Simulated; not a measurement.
Results at the PBE0-D4/def2-TZVP geometry: HOMO energy (ωB97M-V/def2-TZVPP) -8.62 eV; HOMO–LUMO gap (PBE0/def2-TZVPP) 7.02 eV; HOMO energy (B3LYP/def2-TZVPP) -6.18 eV.

Each molecule was computed in one conformer, which needn't be the lowest.

Which molecule gave them?
A. `C/C(F)=C\O`
B. `C[Si]1(F)CCO1`
C. `[AlH2][CH2][GeH3]`
D. `FC1COC1`

A. The others give `[AlH2][CH2][GeH3]`: -10.16, 6.54, -7.78; `C[Si]1(F)CCO1`: -10.44, 9.21, -7.91; `FC1COC1`: -10.03, 8.76, -7.38.

B3LYP here is the variant with VWN-RPA as its local correlation; programs differ in this.

Wall-clock time of a run on species here: PBE0-D4/def2-TZVP vibrational analysis, 99 s. It ran on 4 threads (processor not recorded). Development build of the program.
